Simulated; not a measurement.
Born–Oppenheimer molecular dynamics of CHClFSi (5 atoms, charge -1, multiplicity 1). It starts from a relaxed structure.

Theory: RKS PBE-D4/def2-SVP.

```json
{"ensemble": "NVT, Nosé–Hoover chain", "time step": "0.5 fs", "steps asked": "150", "set temperature": "700 K", "thermostat": "time constant 100 fs, chain length 3 (defaults)", "seed": "837284"}
```

Frames 0.5 fs apart, positions in Å, forces in eV/Å.

Velocities at 35.0 fs (Å/ps):

```
C -2.33 4.26 0.21
Si 1.35 -1.88 -0.11
F -0.02 1.05 0.74
Cl -1.03 0.43 -1.05
H 26.90 -33.52 23.52
```

```xyz
5
Properties=species:S:1:pos:R:3:forces:R:3 time_fs=35.0 energy_less_start_eV=0.125 T=397
C -0.605 -0.012 1.264 0.13 -0.33 -0.23
Si 0.086 -0.060 -0.321 -1.11 0.31 0.44
F 1.610 -0.031 -0.985 0.44 -0.04 -0.58
Cl -1.236 0.513 -1.959 0.41 -0.03 -0.10
H 0.295 -0.416 1.815 0.12 0.09 0.47
5
Properties=species:S:1:pos:R:3:forces:R:3 time_fs=35.5 energy_less_start_eV=0.129 T=387
C -0.606 -0.010 1.264 0.59 -0.56 0.10
Si 0.086 -0.061 -0.321 -1.10 0.30 0.46
F 1.610 -0.030 -0.985 0.45 -0.05 -0.59
Cl -1.236 0.513 -1.959 0.42 -0.03 -0.09
H 0.309 -0.432 1.828 -0.36 0.33 0.11
5
Properties=species:S:1:pos:R:3:forces:R:3 time_fs=36.0 energy_less_start_eV=0.147 T=342
C -0.607 -0.008 1.264 0.95 -0.75 0.38
Si 0.087 -0.062 -0.321 -1.08 0.29 0.47
F 1.610 -0.030 -0.985 0.46 -0.05 -0.59
Cl -1.236 0.513 -1.960 0.43 -0.02 -0.07
H 0.322 -0.448 1.840 -0.75 0.53 -0.19
5
Properties=species:S:1:pos:R:3:forces:R:3 time_fs=36.5 energy_less_start_eV=0.173 T=276
C -0.608 -0.006 1.264 1.23 -0.91 0.61
Si 0.087 -0.063 -0.321 -1.07 0.29 0.48
F 1.611 -0.029 -0.984 0.46 -0.05 -0.59
Cl -1.237 0.514 -1.960 0.43 -0.02 -0.06
H 0.333 -0.463 1.852 -1.05 0.70 -0.43
5
Properties=species:S:1:pos:R:3:forces:R:3 time_fs=37.0 energy_less_start_eV=0.202 T=204
C -0.609 -0.004 1.264 1.43 -1.04 0.78
Si 0.088 -0.064 -0.321 -1.05 0.28 0.49
F 1.611 -0.029 -0.984 0.46 -0.06 -0.60
Cl -1.237 0.514 -1.961 0.44 -0.02 -0.05
H 0.341 -0.476 1.863 -1.27 0.84 -0.62
5
Properties=species:S:1:pos:R:3:forces:R:3 time_fs=37.5 energy_less_start_eV=0.228 T=138
C -0.609 -0.003 1.265 1.56 -1.13 0.89
Si 0.088 -0.064 -0.321 -1.03 0.28 0.49
F 1.611 -0.028 -0.984 0.45 -0.06 -0.59
Cl -1.238 0.514 -1.962 0.44 -0.02 -0.03
H 0.346 -0.487 1.873 -1.42 0.93 -0.76
5
Properties=species:S:1:pos:R:3:forces:R:3 time_fs=38.0 energy_less_start_eV=0.247 T=90
C -0.609 -0.001 1.265 1.63 -1.19 0.96
Si 0.088 -0.065 -0.321 -1.02 0.27 0.50
F 1.611 -0.028 -0.984 0.44 -0.06 -0.59
Cl -1.238 0.514 -1.962 0.45 -0.02 -0.02
H 0.348 -0.496 1.881 -1.51 1.00 -0.85
5
Properties=species:S:1:pos:R:3:forces:R:3 time_fs=38.5 energy_less_start_eV=0.256 T=67
C -0.609 0.000 1.266 1.65 -1.23 0.98
Si 0.088 -0.066 -0.320 -1.01 0.27 0.50
F 1.612 -0.027 -0.985 0.43 -0.06 -0.59
Cl -1.238 0.514 -1.963 0.46 -0.02 -0.01
H 0.347 -0.502 1.887 -1.54 1.04 -0.89
5
Properties=species:S:1:pos:R:3:forces:R:3 time_fs=39.0 energy_less_start_eV=0.254 T=72
C -0.608 0.000 1.267 1.64 -1.23 0.97
Si 0.088 -0.067 -0.320 -1.00 0.27 0.51
F 1.612 -0.027 -0.985 0.42 -0.06 -0.58
Cl -1.239 0.515 -1.963 0.47 -0.02 0.00
H 0.342 -0.506 1.891 -1.51 1.05 -0.90
5
Properties=species:S:1:pos:R:3:forces:R:3 time_fs=39.5 energy_less_start_eV=0.241 T=105
C -0.607 0.001 1.268 1.57 -1.21 0.90
Si 0.088 -0.068 -0.320 -1.00 0.28 0.52
F 1.613 -0.026 -0.985 0.40 -0.06 -0.58
Cl -1.239 0.515 -1.964 0.47 -0.03 0.02
H 0.333 -0.507 1.892 -1.44 1.02 -0.86
5
Properties=species:S:1:pos:R:3:forces:R:3 time_fs=40.0 energy_less_start_eV=0.219 T=160
C -0.606 0.001 1.270 1.46 -1.16 0.79
Si 0.088 -0.068 -0.319 -1.00 0.28 0.53
F 1.613 -0.026 -0.985 0.38 -0.06 -0.57
Cl -1.239 0.515 -1.964 0.48 -0.03 0.03
H 0.321 -0.506 1.892 -1.31 0.97 -0.77
5
Properties=species:S:1:pos:R:3:forces:R:3 time_fs=40.5 energy_less_start_eV=0.192 T=231
C -0.604 0.001 1.271 1.28 -1.07 0.62
Si 0.088 -0.069 -0.319 -1.01 0.29 0.54
F 1.614 -0.025 -0.986 0.36 -0.06 -0.56
Cl -1.239 0.515 -1.965 0.49 -0.03 0.04
H 0.305 -0.503 1.889 -1.12 0.87 -0.63
```

Of the whole run (75 fs, mean temperature of the second half 340 K): The conserved energy stayed within 0.58 meV per atom of its start (net change 0.35 meV per atom), so the integration is sound. The mean temperature of the second half is 51 % below the set value. A run of 0.075 ps of so small a system gives no equilibrium averages. Limits of this set-up: an anion without diffuse functions, the dipole of an ion depends on the origin.

Run time: 2 min on 1 thread of Arm Neoverse V2, on a shared host, peak memory 0.089 GiB.
